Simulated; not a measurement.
Species: He. Configuration: 1s1 2p1 (not the ground configuration). Method: Dirac Kohn-Sham, PBEsol, spin-unpolarised, spherical densities, finite nucleus; open shells are shared between the two j in proportion to 2j + 1; Gaussian nuclear charge, rms radius 1.6755 fm; computed with a radial shooting solver on a logarithmic mesh with Libxc functionals.

Normalised radial functions P(r) = r R(r) (large component), r in bohr:

r	2p1/2	2p3/2
0.03439	0.0004	0.0004
0.03816	0.0005	0.0005
0.04234	0.0007	0.0007
0.04698	0.0008	0.0008
0.05213	0.0010	0.0010
0.05784	0.0012	0.0012
0.06418	0.0015	0.0015
0.07122	0.0018	0.0018
0.07902	0.0023	0.0022
0.08768	0.0027	0.0027
0.09729	0.0034	0.0033
0.108	0.0041	0.0041
0.1198	0.0050	0.0050
0.1329	0.0060	0.0060
0.1475	0.0073	0.0073
0.1636	0.0089	0.0089
0.1816	0.0107	0.0107
0.2015	0.0130	0.0130
0.2236	0.0156	0.0156
0.2481	0.0188	0.0188
0.2753	0.0226	0.0226
0.3054	0.0270	0.0270
0.3389	0.0322	0.0322
0.376	0.0384	0.0384
0.4173	0.0455	0.0455
0.463	0.0537	0.0537
0.5137	0.0632	0.0632
0.57	0.0741	0.0741
0.6325	0.0864	0.0864
0.7075	0.1015	0.1015
0.785	0.1171	0.1171
0.8711	0.1344	0.1344
0.9665	0.1534	0.1534
1.072	0.1739	0.1739
1.19	0.1959	0.1959
1.32	0.2192	0.2191
1.465	0.2435	0.2434
1.626	0.2685	0.2685
1.804	0.2939	0.2939
2.002	0.3193	0.3192
2.221	0.3446	0.3445
2.464	0.3693	0.3693
2.735	0.3920	0.3920
3.034	0.4111	0.4111
3.367	0.4253	0.4252
3.736	0.4330	0.4330
4.145	0.4332	0.4332
4.6	0.4247	0.4247
5.104	0.4066	0.4067
5.663	0.3790	0.3790
6.284	0.3422	0.3423
6.972	0.2984	0.2984
7.737	0.2506	0.2506
8.585	0.2026	0.2026
9.525	0.1576	0.1576
10.57	0.1176	0.1176
11.73	0.0838	0.0838
13.01	0.0567	0.0567
14.44	0.0362	0.0362
16.02	0.0217	0.0217
17.78	0.0122	0.0122

2p1/2: eigenvalue -1.542 eV, 0 radial nodes, <r> = 4.94 bohr, 90 % of the charge inside 8.02 bohr. 2p3/2: eigenvalue -1.542 eV, 0 radial nodes, <r> = 4.94 bohr, 90 % of the charge inside 8.02 bohr.

Run time: the run behind this took 0.06 s of wall time on one thread (processor not recorded).
